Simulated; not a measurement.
Program: an electronic-structure code. Geometries: PBE0-D4/def2-TZVP. ΔE: electronic, gas phase. CBS: MP2 limit from def2 TZ/QZ plus the TZ coupled-cluster correction, frozen cores. This one scheme is used for every species. DFT in def2-TZVPP. Each species was taken in one conformer, which may not be the lowest.

Consider the formal exchange of groups at the Si–B bond: `C[Si](N)(F)BO` + BH₃ → `B[Si](C)(N)F` + `BO`.

| level | ΔE (kJ/mol) |
| --- | --- |
| PBE-D4 | -9.9 |
| r2SCAN-D4 | -10.0 |
| ωB97X-V | -6.7 |
| ωB97M-V | -7.4 |
| r2SCAN | -10.6 |
| MP2/def2-QZVPP | -6.7 |
| HF/CBS(def2) | -8.4 |
| MP2/CBS(def2) | -6.8 |

Task: What does CCSD(T)/CBS give? (An estimate is asked.)

Result: The calculation gave: -7.4 kJ/mol. The listed levels differ from it by -2.5, -2.6, 0.7, 0.0, -3.2, 0.7, -1.0, 0.6 kJ/mol.

Largest T1 diagnostic among the species: 0.014.

CCSD(T)/CBS has its own doubt, a few kJ/mol and more with outer-core shells, so smaller differences from it don't rank the levels.

Wall-clock times of runs on species here: CCSD(T)/def2-QZVPP single point (2 runs), 4.6 to 37 s each. They ran on 2 threads (processor not recorded). Development build of the program.
